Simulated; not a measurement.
Problem. The einsteinium ion Es17+, configuration [Hg] 5f2. All-electron calculation, non-relativistic Kohn-Sham, LDA (Slater exchange, Perdew-Wang correlation), spin-unpolarised, spherical densities, point nucleus; relativity is left out, which matters for an element this heavy. Program: a radial shooting solver on a logarithmic mesh with Libxc functionals. Some entries of the table are withheld. Estimate them.

| orbital | occ. | eigenvalue (hartree) | r(max) (bohr) |
|---|---|---|---|
| 1s | 2 | -4309.788 | 0.01014 |
| 2s | 2 | -769.4760 | 0.05477 |
| 2p | 6 | -746.8984 | 0.04233 |
| 3s | 2 | -208.2055 | 0.1474 |
| 3p | 6 | -196.9527 | 0.1378 |
| 3d | 10 | -175.8573 | 0.1070 |
| 4s | 2 | (1) | 0.3181 |
| 4p | 6 | -58.46072 | 0.3140 |
| 4d | 10 | -48.45805 | 0.3002 |
| 4f | 14 | -34.50385 | 0.2502 |
| 5s | 2 | (2) | 0.6342 |
| 5p | 6 | -21.10886 | (3) |
| 5d | 10 | -17.09942 | 0.6775 |
| 5f | 2 | -12.07812 | 0.7408 |
| 6s | 2 | -11.36898 | 1.194 |

Solution. 
(1) 4s eigenvalue (hartree): -63.79686
(2) 5s eigenvalue (hartree): -23.33753
(3) 5p r(max) (bohr): 0.6476

Cost: the run behind this needed 0.12 s of wall time on one thread (processor not recorded).
